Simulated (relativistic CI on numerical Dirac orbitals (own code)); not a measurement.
# Ra⁷⁹⁺: computed level list

These numbers are calculated, not measured: Dirac-Coulomb-Breit CI, orbitals from a KLI potential per configuration, model QED (radiative potential, 1s self-energy scaled to tabulated hydrogen-like ionisation energies), unscaled Slater integrals (own radial code, finite nucleus).

CI space (outside the closed core 1s2): 2s2 2p5, 2s 2p6, 2s2 2p4 3s, 2p6 3s, 2s2 2p4 3p, 2p6 3p, 2s2 2p4 3d, 2p6 3d, 2s 2p5 3s, 2s 2p5 3p, 2s 2p5 3d, 2s2 2p4 4s, 2s2 2p4 4p, 2s2 2p4 4d, 2s2 2p4 4f, 2s2 2p3 3s2, 2s2 2p3 3s 3p, 2s2 2p4 5s, 2s2 2p3 3s 3d, 2s2 2p4 5p, 2s2 2p3 3p2, 2s2 2p4 5d, 2s2 2p4 5f, 2s2 2p4 5g, 2s 2p5 4s, 2s2 2p3 3p 3d, 2s 2p5 4p, 2s 2p5 4d, 2s 2p5 4f, 2s 2p4 3s2, 2s2 2p3 3d2, 2s 2p4 3s 3p, 2s 2p4 3s 3d, 2s 2p4 3p2, 2s 2p5 5s, 2s 2p4 3p 3d. Levels of other configurations are missing.

The lowest level is 2s2 2p5 2P°_3/2, with 100 % of that term; Hund's rules for 2s2 2p5 give 2P° with J = 3/2, in agreement.

| No. | Configuration | Term | J | E (10³ cm⁻¹) | % | Lifetime (s) | jj configuration (%) |
| --- | --- | --- | --- | --- | --- | --- | --- |
| 1 | 2s2 2p5 | 2P° | 3/2 | 0 | 100 |  | 2p3/2^3 (100) |
| 2 | 2s2 2p5 | 2P° | 1/2 | 25405 | 100 | 3.65e-12 | 2p1/2 2p3/2^4 (100) |
| 3 | 2s 2p6 | 2S | 1/2 | 30538 | 100 | 8.28e-15 | 2s (100) |
| 4 | 2s2 2p4 3s | 4P | 5/2 | 96571 | 68 | 1.05e-14 | 2p3/2^2 3s (100) |
| 5 | 2s2 2p4 3s | 2P | 3/2 | 96685 | 56 | 1.76e-15 | 2p3/2^2 3s (100) |
| 6 | 2s2 2p4 3s | 2S | 1/2 | 97260 | 66 | 3.52e-15 | 2p3/2^2 3s (100) |
| 7 | 2s2 2p4 3p | 4P° | 3/2 | 98045 | 30 | 5.51e-13 | 2p3/2^2 3p1/2 (100) |
| 8 | 2s2 2p4 3p | 2D° | 5/2 | 98051 | 37 | 1.99e-13 | 2p3/2^2 3p1/2 (100) |
| 9 | 2s2 2p4 3p | 2P° | 1/2 | 98691 | 74 | 2.54e-13 | 2p3/2^2 3p1/2 (100) |
| 10 | 2s2 2p4 3p | 4D° | 7/2 | 105254 | 67 | 9.58e-14 | 2p3/2^2 3p3/2 (100) |
| 11 | 2s2 2p4 3p | 2D° | 5/2 | 105258 | 51 | 9.66e-14 | 2p3/2^2 3p3/2 (100) |
| 12 | 2s2 2p4 3p | 2P° | 1/2 | 105267 | 51 | 9.82e-14 | 2p3/2^2 3p3/2 (100) |
| 13 | 2s2 2p4 3p | 2P° | 3/2 | 105770 | 49 | 6.55e-14 | 2p3/2^2 3p3/2 (100) |
| 14 | 2s2 2p4 3p | 2P° | 3/2 | 106046 | 71 | 9.93e-14 | 2p3/2^2 3p3/2 (100) |
| 15 | 2s2 2p4 3d | 4D | 3/2 | 106733 | 32 | 1.49e-14 | 2p3/2^2 3d3/2 (100) |
| 16 | 2s2 2p4 3d | 2F | 7/2 | 106736 | 38 | 1.59e-13 | 2p3/2^2 3d3/2 (100) |
| 17 | 2s2 2p4 3d | 4D | 5/2 | 106747 | 32 | 4.00e-15 | 2p3/2^2 3d3/2 (99) |
| 18 | 2s2 2p4 3d | 4P | 1/2 | 106788 | 53 | 1.19e-15 | 2p3/2^2 3d3/2 (100) |
| 19 | 2s2 2p4 3d | 2D | 3/2 | 107398 | 70 | 1.13e-14 | 2p3/2^2 3d3/2 (99) |
| 20 | 2s2 2p4 3d | 2F | 7/2 | 108330 | 50 | 1.19e-12 | 2p3/2^2 3d5/2 (100) |
| 21 | 2s2 2p4 3d | 4F | 9/2 | 108330 | 67 | 2.83e-12 | 2p3/2^2 3d5/2 (100) |
| 22 | 2s2 2p4 3d | 2P | 1/2 | 108478 | 64 | 6.42e-16 | 2p3/2^2 3d5/2 (100) |
| 23 | 2s2 2p4 3d | 2D | 5/2 | 108717 | 52 | 2.83e-16 | 2p3/2^2 3d5/2 (100) |
| 24 | 2s2 2p4 3d | 2P | 3/2 | 108725 | 47 | 2.43e-16 | 2p3/2^2 3d5/2 (99) |
| 25 | 2s2 2p4 3d | 2D | 5/2 | 109117 | 70 | 4.80e-16 | 2p3/2^2 3d5/2 (100) |
| 26 | 2s2 2p4 3s | 4P | 3/2 | 122130 | 88 | 2.00e-14 | 2p1/2 2p3/2^3 3s (100) |
| 27 | 2s2 2p4 3s | 2P | 1/2 | 122229 | 67 | 2.02e-15 | 2p1/2 2p3/2^3 3s (100) |
| 28 | 2s2 2p4 3s | 2D | 5/2 | 122285 | 67 | 9.91e-15 | 2p1/2 2p3/2^3 3s (100) |
| 29 | 2s2 2p4 3s | 2D | 3/2 | 122357 | 66 | 2.32e-15 | 2p1/2 2p3/2^3 3s (100) |
| 30 | 2s2 2p4 3p | 4P° | 1/2 | 123536 | 51 | 1.55e-12 | 2p1/2 2p3/2^3 3p1/2 (100) |

Energies count from the lowest computed level; ° marks odd parity; lifetimes are radiative, by E1, M1, E2, M2 decay to levels of this space only. Filled j subshells are mostly left out of the jj labels.

The mean weight of the leading LS term, summed over parents, in these 30 levels is 61 %, and that of the leading jj configuration (from the same eigenvectors) 100 %, so jj coupling describes them better and the LS labels are nominal.

At this charge energies of transitions that change n are usually good to better than 1 %, and those within a shell (Δn = 0) to a few per cent.

LS names give the leading component of a level, which can be under half, so a name can repeat, a term be missing and a line seem to break the LS rules.

The run behind this needed 2.3 s on one thread (processor not recorded).
